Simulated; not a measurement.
Values are calculated unless marked as measured or tabulated.
All-electron atom: Bk VIII in [Rn] 5f4 (the NIST ground configuration).

Level of theory: Dirac Kohn-Sham, exchange-only PBE, spin-unpolarised, spherical densities, finite nucleus; open shells fill j = l - 1/2 first; Fermi nuclear charge, rms radius 5.82 fm (estimated from 0.836 A^(1/3) + 0.57 fm) (a radial shooting solver on a logarithmic mesh with Libxc functionals).

Energy parts (Ry):
total: -64364.6290
kinetic: 81182.3326
electron-nucleus: -167631.7687
Hartree: 23122.1733
exchange: -1037.3663

Orbitals (lengths in bohr, moments of r in powers of bohr):
orbital  occ.  eigenvalue (Ry)      <r>   <1/r>  small-component weight
1s1/2       2        -9687.457  0.01261   135.0                1.44e-01
2s1/2       2        -1852.930  0.05203   34.58                3.44e-02
2p1/2       2        -1792.675  0.04177   34.60                3.46e-02
2p3/2       4        -1425.488  0.05270   24.24                2.86e-02
3s1/2       2        -481.4361   0.1358   12.50                1.19e-02
3p1/2       2        -453.4000   0.1271   12.43                1.19e-02
3p3/2       4        -367.6272   0.1467   9.677                1.01e-02
3d3/2       4        -323.1462   0.1261   9.581                9.99e-03
3d5/2       6        -306.2921   0.1317   9.058                9.56e-03
4s1/2       2        -132.0804   0.2936   5.369                4.41e-03
4p1/2       2        -119.1309   0.2909   5.263                4.31e-03
4p3/2       4        -96.15906   0.3287   4.320                3.63e-03
4d3/2       4        -75.56838   0.3233   4.145                3.41e-03
4d5/2       6        -71.42371   0.3343   3.961                3.25e-03
4f5/2       6        -44.31587   0.3187   3.715                2.91e-03
4f7/2       8        -43.18702   0.3240   3.646                2.84e-03
5s1/2       2        -35.87019   0.6002   2.428                1.50e-03
5p1/2       2        -30.60244   0.6193   2.320                1.40e-03
5p3/2       4        -24.75219   0.6968   1.968                1.16e-03
5d3/2       4        -16.95418   0.7613   1.760                9.63e-04
5d5/2       6        -16.06054   0.7866   1.691                9.11e-04
5f5/2       4         -7.39763    1.007   1.286                5.59e-04
5f7/2       0         -7.24980    1.024   1.262                5.42e-04
6s1/2       2        -10.70316    1.243   1.091                4.30e-04
6p1/2       2         -8.95327    1.340   1.001                3.71e-04
6p3/2       4         -7.70506    1.509  0.8658                3.00e-04

The highest occupied level is 5f5/2 at -100.65 eV. The electron density at the nucleus is 9.454e+06 e/bohr^3.

Time and hardware: the run behind this took 0.19 s on one thread (processor not recorded).
